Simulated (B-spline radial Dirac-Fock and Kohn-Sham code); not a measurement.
## Scattering functions of Th⁵³⁺

System: thorium as Th⁵³⁺, 1s2 2s2 2p6 3s2 3p6 3d10 4s2 4p6 4d1.

Input file task.json (cfg lists n, l and occupation; rrms is the nuclear radius in fm):

```json
{"items": [{
  "Z": 90,
  "q": 53,
  "cfg": [[1, 0, 2], [2, 0, 2], [2, 1, 6], [3, 0, 2], [3, 1, 6], [3, 2, 10], [4, 0, 2], [4, 1, 6], [4, 2, 1]],
  "A": 232,
  "rrms": 5.7848,
  "do": ["scatter"],
  "s": [0.0, 0.05, 0.1, 0.15, 0.2, 0.25, 0.3, 0.35, 0.4, 0.45, 0.5, 0.6, 0.7, 0.8, 0.9, 1.0, 1.1, 1.2, 1.4, 1.6, 1.8, 2.0, 2.5, 3.0, 3.5, 4.0, 5.0, 6.0],
  "pz": [0, 0.1, 0.13, 0.18, 0.24, 0.32, 0.43, 0.58, 0.77, 1.0, 1.4, 1.9, 2.5, 3.3, 4.5, 6.0, 8.0, 11.0, 14.0, 19.0, 26.0],
  "hv_scatter": [1000, 2000, 5000, 8047.8, 17479.3, 30000, 200000, 1000000]
}]}
```

Launch: `python xray_run.py task.json out`

Level of theory: Dirac-Fock orbitals of the configuration average with a finite nucleus; a radial atomic solver. f₀ is the Fourier transform of the spherical electron density, S the Waller-Hartree incoherent function, and s = sin θ/λ.

```csv
s (Å⁻¹),f₀,S
0,37.000,0.000
0.05,36.973,0.026
0.1,36.893,0.103
0.15,36.760,0.231
0.2,36.574,0.408
0.25,36.339,0.630
0.3,36.055,0.896
0.35,35.724,1.202
0.4,35.349,1.544
0.45,34.933,1.919
0.5,34.479,2.321
0.6,33.468,3.194
0.7,32.344,4.130
0.8,31.135,5.103
0.9,29.870,6.089
1,28.576,7.071
1.1,27.276,8.037
1.2,25.994,8.979
1.4,23.549,10.778
1.6,21.338,12.450
1.8,19.400,13.986
2,17.728,15.380
2.5,14.463,18.287
3,11.976,20.605
3.5,9.913,22.599
4,8.229,24.360
5,6.049,27.243
6,5.008,29.383
```

f₀ starts at the number of electrons, 37, and has fallen to half at s ≈ 1.91 Å⁻¹. The sum of ⟨r²⟩ over the electrons is 1.459 bohr².

Values without a named source are computed, but for edge energies of neutral atoms, which are taken from tables.
